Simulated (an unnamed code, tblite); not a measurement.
Forces on C7H5⁺ at its r2SCAN-D4/def2-SVP geometry. Total charge 1; singlet.

The xTB rows come from tblite. The restricted singlet is unstable towards broken spin symmetry in Hartree–Fock (as tested in another run); at PBE-D4/def2-TZVP this wasn't settled. Another isomer (singlet) lies 0.17 eV lower at PBE0-D4/def2-TZVP; other spin states weren't run for this one.

GFN1-xTB (tblite), largest force 0.66 eV/Å:

```xyz
12
positions Å, forces eV/Å
C     0.807    0.480    1.493   -0.240    0.470   -0.391
C    -0.269    1.349   -0.366    0.091   -0.165    0.149
C     0.378   -1.757    0.527   -0.017   -0.087   -0.038
C    -0.282   -1.253   -0.615    0.092    0.133    0.178
C     0.801   -0.762    1.374   -0.244   -0.385   -0.472
C     0.394    1.622    0.850   -0.016    0.092   -0.021
C    -0.543    0.095   -0.969    0.102   -0.018    0.182
H     0.516   -2.832    0.683   -0.046    0.363   -0.051
H     0.543    2.646    1.206   -0.049   -0.346   -0.119
H    -1.077    0.189   -1.921    0.113   -0.020    0.202
H    -0.645   -1.999   -1.333    0.108    0.213    0.212
H    -0.624    2.221   -0.930    0.105   -0.250    0.168
```

GFN2-xTB (tblite), largest force 0.83 eV/Å:

```
C -0.348 0.485 -0.584
C 0.094 -0.189 0.154
C 0.035 -0.110 0.053
C 0.096 0.156 0.186
C -0.352 -0.362 -0.664
C 0.036 0.098 0.073
C 0.070 -0.012 0.125
H -0.040 0.460 -0.032
H -0.044 -0.446 -0.118
H 0.157 -0.027 0.279
H 0.149 0.249 0.290
H 0.147 -0.301 0.238
```

PBE-D4/def2-TZVP (unnamed code), largest force 0.24 eV/Å:

```
C -0.049 -0.214 -0.107
C -0.006 -0.005 -0.011
C 0.012 0.041 0.026
C -0.006 0.007 -0.010
C -0.047 0.231 -0.064
C 0.012 -0.045 0.017
C 0.006 -0.001 0.010
H -0.008 0.106 -0.005
H -0.009 -0.103 -0.025
H 0.038 -0.007 0.068
H 0.029 0.055 0.056
H 0.028 -0.065 0.045
```

Wall-clock times with 12 atoms in the input: PBE-D4/def2-TZVP single point in the unnamed code, 2.3 s on 4 threads, on Arm Neoverse V2. Each time covers all that its run computed. The hosts were shared, so the times are rough. The unnamed code was a development build.
